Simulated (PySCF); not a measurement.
**Bond curve of AtO**

Set-up: At def2-SVPD with ECP60, O def2-SVPD; scalar-relativistic core potentials (PySCF 2.14). Energies in eV from At + O in their ground configurations at the same level. State: ²Π (doublet), unpaired electrons π ↑.

All columns are BHandHLYP. A positive dipole means At(−)O(+).

| R (Å) | E (eV) | μ (D) | Mulliken charge on At (basis-dependent) | HOMO (eV) | LUMO (eV) | Mayer bond order | ⟨S²⟩ |
| --- | --- | --- | --- | --- | --- | --- | --- |
| 1.749 | -0.038 | -2.70 | 0.92 | -7.67 | -2.90 | 1.00 | 0.76 |
| 1.831 | -0.780 | -2.72 | 0.83 | -7.90 | -2.89 | 1.05 | 0.76 |
| 1.912 | -1.183 | -2.67 | 0.74 | -8.10 | -2.83 | 1.06 | 0.76 |
| 1.973 | -1.331 | -2.63 | 0.68 | -8.23 | -2.76 | 1.04 | 0.76 |
| 2.034 | -1.383 | -2.60 | 0.62 | -8.35 | -2.68 | 1.01 | 0.77 |
| 2.095 | -1.363 | -2.57 | 0.57 | -8.46 | -2.59 | 0.98 | 0.77 |
| 2.176 | -1.257 | -2.55 | 0.51 | -8.59 | -2.94 | 0.94 | 0.79 |
| 2.278 | -1.055 | -2.43 | 0.44 | -8.72 | -3.43 | 0.87 | 0.87 |
| 2.400 | -0.801 | -2.06 | 0.34 | -8.74 | -3.82 | 0.72 | 1.07 |
| 2.563 | -0.536 | -1.53 | 0.24 | -8.67 | -4.11 | 0.51 | 1.31 |

A fit through these points gives, at Re = 2.045 Å, μ = -2.59 D and dμ/dR = 0.433 D/Å; the reduced mass is 14.86 u.

Question: How strong is the fundamental in the double-harmonic approximation, I = 42.26·(dμ/dR)²/μred km/mol?

Answer: I = 42.26·(0.433)²/14.86 = 0.533 km/mol at BHandHLYP.

⟨S²⟩ of the unrestricted solution departs from its pure value on part of the curve, where spin states mix. These are scalar-relativistic numbers at best; spin–orbit coupling would shift them, the dissociation energy most. The state was picked by a PBE0 search and need not be the measured ground state.
